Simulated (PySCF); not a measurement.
## From orbital energies to excitation energies

Si(GeH3)Me3, C₃H₁₂GeSi.
Bonds: Si1–Ge2, Si1–C6, Si1–C10, Si1–C14. Hydrogens: H3, H4, H5 on Ge2; H7, H8, H9 on C6; H11, H12, H13 on C10; H15, H16, H17 on C14.

Method: TDDFT CAM-B3LYP/def2-SVPD, vertical, gas phase, core orbitals frozen in the response (PySCF). Isolated species at its PBE0-D3(BJ)/def2-SVP geometry, gas phase. The CAM-B3LYP/def2-SVPD calculation is non-relativistic and has no spin–orbit coupling, an omission that weighs most on germanium.

Orbital energies (eV): HOMO-3 -10.69, HOMO-2 -10.03, HOMO-1 -10.03, HOMO -8.75, LUMO 0.91, LUMO+1 1.57, LUMO+2 1.62.

Computed singlets:

```tsv
state	E (eV)	f
S1	6.95	0.081
S2	7.27	0.045
S3	7.27	0.045
S4	7.78	0.316
S5	8.18	0.117
S6	8.18	0.117
S7	8.35	0.354
S8	8.41	0.0005
S9	8.41	0.0002
S10	8.57	0.029
S11	8.58	0.028
S12	8.61	0.0009
S13	8.68	0.115
S14	8.78	0.116
S15	8.78	0.113
```

**Question.** Assign a leading configuration to S1 and S4 and set E beside the orbital difference Δε.

**Answer.** 

```tsv
state	leading configuration	weight	Δε (eV)	E (eV)	E − Δε (eV)	f	other configurations
S1	HOMO→LUMO	0.95	9.65	6.95	-2.71	0.081	–
S4	HOMO→LUMO+1	0.93	10.32	7.78	-2.54	0.316	–
```

E − Δε runs from -2.71 to -2.54 eV. Among themselves, these states come in the order of their orbital differences.

H and L stand for HOMO and LUMO. The other states: S2 7.27 eV, f 0.045, H→L+2 (73%), H→L+3 (13%); S3 7.27 eV, f 0.045, H→L+3 (73%), H→L+2 (13%); S5 8.18 eV, f 0.117, H-2/H-1→L (≥74%); S6 8.18 eV, f 0.117, H-2/H-1→L (≥74%); S7 8.35 eV, f 0.354, H→L+4 (89%); S8 8.41 eV, f 0.0005, H→L+5 (51%), H→L+8 (18%), H→L+6 (13%); S9 8.41 eV, f 0.0002, H→L+6 (51%), H→L+7 (18%), H→L+5 (13%); S10 8.57 eV, f 0.029, H-3→L (41%), H-2/H-1→L+3 (≥8%); S11 8.58 eV, f 0.028, H-4→L (40%); S12 8.61 eV, f 0.0009, H-2/H-1→L+2 (≥36%), H-2/H-1→L+3 (≥22%); S13 8.68 eV, f 0.115, H-2/H-1→L+3 (≥47%), H-2/H-1→L+2 (≥29%); S14 8.78 eV, f 0.116, H-2/H-1→L+1 (≥24%), H-2/H-1→L+2 (≥22%), H-2/H-1→L+3 (≥19%); S15 8.78 eV, f 0.113, H-2/H-1→L+3 (≥23%), H-2/H-1→L+2 (≥22%), H-2/H-1→L+1 (≥19%).

**Question.** Which computed triplets share their leading configuration (75% or more) with a singlet, and how far apart are the partners?

**Answer.** 

```tsv
configuration	triplet	E(T) (eV)	singlet	E(S) (eV)	E(S) − E(T) (eV)
HOMO→LUMO	T3	6.70	S1	6.95	+0.24
```

The 4 triplets are Tamm–Dancoff values, the singlets full response.

The run took 2.6 min (grids of density and orbitals included) on an Intel Xeon at 2.50 GHz with one thread, on a shared host, and the process peaked at 1.1 GiB of memory.
